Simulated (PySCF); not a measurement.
TiSiH3Cl3O4

The system: TiSiH3Cl3O4, a molecule; neutral, singlet. The structure, one conformer, was relaxed in the gas phase by PBE0-D3(BJ)/def2-SVP. No frequency run checks that it is a minimum.

SMILES: O[Si](O)(O)[O][Ti]([Cl])([Cl])[Cl]

Coordinates in Å:
```
O1     -1.674   -0.689   -1.672
Si2    -0.927   -0.928   -0.231
O3     -0.572   -2.520   -0.110
O4     -1.759   -0.454    1.096
O5      0.441    0.035   -0.209
Ti6     1.526    1.253    0.371
Cl7     3.339    1.211   -0.830
Cl8     1.996    0.863    2.453
Cl9     0.549    3.186    0.162
H10    -1.756    0.218   -1.983
H11    -0.364   -2.981   -0.928
H12    -2.396   -1.077    1.458
```

Shieldings: GIAO PBE0/pcSseg-1. Shifts are against computed references at the same level: H TMS (σ 31.27 ppm), Si TMS (σ 352.0 ppm). Core levels by delta-SCF with SCAN, pcX-2 on the ionised atom and pcseg-1 elsewhere, spin-free X2C (2p3/2 is the spin-free 2p value less a third of a first-order spin-orbit splitting); from the vacuum level, for chosen atoms.

(1) Give the NMR and core-level values of the distinct atoms.

(2) Which of O1, O3, O4, O5 holds its core electrons tightest, and by how much against the loosest?

(3) By CAM-B3LYP/def2-SVPD (TDDFT singlets, Tamm-Dancoff triplets, ionisation by delta-SCF), where does absorption start, and what does vertical ionisation take?

## Answers

(1) 
```json
{"atoms": "O1", "bonded to": "1 Si + 1 H", "σ (ppm)": "285.2", "δ (ppm)": "-", "core level (eV)": "1s 539.34"}
{"atoms": "Si2", "bonded to": "4 O", "σ (ppm)": "429.6", "δ (ppm)": "-77.6", "core level (eV)": "2p3/2 109.18"}
{"atoms": "O3", "bonded to": "1 Si + 1 H", "σ (ppm)": "291.0", "δ (ppm)": "-", "core level (eV)": "1s 539.42"}
{"atoms": "O4", "bonded to": "1 Si + 1 H", "σ (ppm)": "285.7", "δ (ppm)": "-", "core level (eV)": "1s 539.34"}
{"atoms": "O5", "bonded to": "1 Si + 1 Ti", "σ (ppm)": "-141.7", "δ (ppm)": "-", "core level (eV)": "1s 538.29"}
{"atoms": "Ti6", "bonded to": "3 Cl + 1 O", "σ (ppm)": "-668.7", "δ (ppm)": "-", "core level (eV)": "-"}
{"atoms": "Cl7", "bonded to": "1 Ti", "σ (ppm)": "137.8", "δ (ppm)": "-", "core level (eV)": "-"}
{"atoms": "Cl8", "bonded to": "1 Ti", "σ (ppm)": "119.1", "δ (ppm)": "-", "core level (eV)": "-"}
{"atoms": "Cl9", "bonded to": "1 Ti", "σ (ppm)": "160.1", "δ (ppm)": "-", "core level (eV)": "-"}
{"atoms": "H10", "bonded to": "1 O", "σ (ppm)": "29.20", "δ (ppm)": "2.06", "core level (eV)": "-"}
{"atoms": "H11", "bonded to": "1 O", "σ (ppm)": "29.25", "δ (ppm)": "2.01", "core level (eV)": "-"}
{"atoms": "H12", "bonded to": "1 O", "σ (ppm)": "29.07", "δ (ppm)": "2.20", "core level (eV)": "-"}
```

Values are those of this one static structure; atoms that internal rotation interchanges would show their mean in an NMR spectrum.

(2) O3 (bonded to 1 Si + 1 H), by 1.13 eV over O5 (bonded to 1 Si + 1 Ti).

(3) The lowest singlet lies at 4.62 eV (f 0.003), the strongest of the first 6 at 4.92 eV (f 0.030), the lowest triplet at 4.33 eV; vertical ionisation takes 11.38 eV.

Run times: 3 timed runs behind this (inputs of 12 atoms) took 42 s to 6.9 min of wall time each, on one thread of Intel Xeon 6975P-C. For example: PBE0/pcSseg-1 NMR shielding, 42 s; TDDFT CAM-B3LYP/def2-SVPD, 6.9 min. This isn't a like-for-like benchmark. The hosts were shared, so the times are rough.
